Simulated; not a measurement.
H$_{4}$Cl$_{2}$GaN, singlet, at a GFN2-xTB geometry (such geometries of metal compounds can be far from the true shape).

Input for the program:
Input:
```yaml
crystal:
  periodic: [false, false, false]
  atoms:
    - {symbol: Ga, position_ang: [0.46420329, 0.03970352, 0.03570644]}
    - {symbol: H, position_ang: [1.99995795, -0.10828074, -0.01360546]}
    - {symbol: Cl, position_ang: [-0.50133830, -0.39068136, 1.84246106]}
    - {symbol: Cl, position_ang: [-0.42251646, 1.45127371, -1.23041425]}
    - {symbol: N, position_ang: [-0.03791405, -1.82668274, -1.09592992]}
    - {symbol: H, position_ang: [0.29932688, -2.66454621, -0.62513717]}
    - {symbol: H, position_ang: [0.33570585, -1.81442108, -2.04337399]}
    - {symbol: H, position_ang: [-1.05436335, -1.88685183, -1.15806950]}
basis:
  gaussian:
    orbitals: STO-3G
hamiltonian:
  xc: pbe
```

Question: What does this run give for the number of basis functions, total energy?

Answer: 
The number of basis functions is 45 and the total energy comes out as -2868.3406 Eh.
